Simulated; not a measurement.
Effect of the nuclear size on neutral flerovium, [Rn] 5f14 6d10 7s2 7p2. Method: Dirac Kohn-Sham, LDA (Slater exchange, Perdew-Wang correlation), spin-unpolarised, spherical densities, finite nucleus; open shells are shared between the two j in proportion to 2j + 1; Fermi nuclear charge, rms radius 6.1 fm; computed with a radial shooting solver on a logarithmic mesh with Libxc functionals. The rms radius is varied about that value; shifts are against it.

rms radius (fm)  total energy shift (eV)  density at nucleus (e/bohr^3)  1s1/2 shift (meV)  2s1/2 shift (meV)  6s1/2 shift (meV)  6p1/2 shift (meV)  7s1/2 shift (meV)  7p1/2 shift (meV)  7p3/2 shift (meV)
4.9683                             -1160                      5.101e+07            -408000             -89300               -471              -70.8              -61.1              -3.06               3.21
5.7557                              -356                      4.421e+07            -125000             -27400               -145              -21.8              -18.7             -0.948              0.989
6.1036                                 0                      4.175e+07              0.000              0.000              0.000              0.000              0.000              0.000              0.000
6.4515                               357                      3.956e+07             126000              27400                145               22.0               18.7              0.956             -0.993
7.1229                              1050                      3.591e+07             369000              80400                424               64.7               54.9               2.82              -2.92

Slopes of the eigenvalues against <r^2> in GHz/fm^2, as finite differences over the two radii next to the reference (eigenvalue slopes, not the field-shift constants of lines): 1s1/2 7140000, 2s1/2 1560000, 6s1/2 8230, 6p1/2 1250, 7s1/2 1070, 7p1/2 54.2, 7p3/2 -56.4.

Time and hardware: 5 timed runs behind this took 0.31 to 0.32 s of wall time each (median 0.31 s), on one thread (processor not recorded).
